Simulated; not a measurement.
System: H4O2, charge 1, multiplicity 2. It need not be the lowest isomer of its formula. 
Structure (B3LYP-D3(BJ)/def2-TZVP minimum search):
```
O
H 1 0.9804
H 1 0.9806 2 106.29
O 1 2.1176 2 100.95 3 -96.74
H 4 0.9804 1 100.95 2 -50.59
H 4 0.9806 5 106.29 1 96.74
```
Charge +1, spin multiplicity 2.

Problem. Give the harmonic wavenumbers at B3LYP-D3(BJ)/def2-TZVP (finite differences of forces, unscaled).

Solution. 74, 385, 579, 586, 593, 775, 1560, 1583, 3558, 3610, 3678, 3680 cm⁻¹. Zero-point energy 29.5 kcal/mol.

Problem. From these and the geometry, give the ideal-gas thermochemistry at 298.15 K and 1 atm (rigid rotor, harmonic oscillator).

Solution. Point group C2, rotational symmetry number 2. Rotational constants 139.6, 11.78, 11.46 GHz. S(trans) 36.68, S(rot) 18.99, S(vib) 6.73, S(elec, spin only) 1.38, S 63.8 cal/(mol K). H(298) - H(0) 3.44 kcal/mol; G - E(el) 14.0 kcal/mol.
